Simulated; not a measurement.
`C/N=C\[Se]C` + `[F][GaH2]` → `C[Se][GaH][F]` + `C=NC`  (formal exchange of groups at the Se–C bond)

Calculated with an electronic-structure code (gas phase, PBE0-D4/def2-TZVP geometries, no zero-point term in ΔE). CCSD(T)/CBS is the MP2 limit (def2-TZVPP, def2-QZVPP) plus CCSD(T) − MP2 in def2-TZVPP, frozen cores. DFT in def2-TZVPP. B3LYP here is the variant with VWN-RPA as its local correlation; programs differ in this. For Ga, Se outer-core shells are correlated without core-valence functions, which leaves a few kJ/mol of doubt a bond. Scalar relativity is left out up to krypton. One conformer a species, not always the lowest.

(1) Is it downhill or uphill in electronic energy at CCSD(T)/CBS, and by how much? (An estimate is asked.)

(2) What do these levels give: r2SCAN-D4, PBE0-D4, B3LYP-D4, ωB97M-V, B2PLYP, PBE, PBE0, HF/def2-TZVPP, CCSD(T)/def2-TZVPP, MP2/def2-QZVPP, SCS-MP2/def2-QZVPP, MP2/CBS(def2)? (An estimate is asked.)

Largest T1 diagnostic among the species: 0.014.

Results:

(1) The calculation gave: Downhill: ΔE = -29.6 kcal/mol.

(2) Computed: r2SCAN-D4 -27.2, PBE0-D4 -28.3, B3LYP-D4 -28.2, ωB97M-V -28.8, B2PLYP -28.8, PBE -26.6, PBE0 -28.7, HF/def2-TZVPP -34.0, CCSD(T)/def2-TZVPP -28.8, MP2/def2-QZVPP -28.1, SCS-MP2/def2-QZVPP -28.5, MP2/CBS(def2) -28.6 kcal/mol.

The D4 term adds +0.8 kcal/mol with B3LYP and +0.4 kcal/mol with PBE0; it sums over pairs of atoms, weighted by their polarisabilities, and B3LYP, whose exchange is more repulsive, gets the larger term. From PBE to PBE0 (25 % exact exchange), in def2-TZVPP and without D4, ΔE moves by −2.1 kcal/mol.

Wall-clock times of runs on species here (4 to 12 atoms): PBE0-D4/def2-TZVPP single point (4 runs), 1.4 to 3.6 s each; B97M-V/def2-TZVPP single point (3 runs), 4.1 to 9.5 s each; MP2/def2-QZVPP single point (3 runs), 12 to 21 s each; CCSD(T)/def2-TZVPP single point (4 runs), 6.5 s to 2.9 min each. They ran on 2 to 4 threads of AMD EPYC 9R45 (where recorded). Some hosts were shared, so the times are rough. The program was a development build.
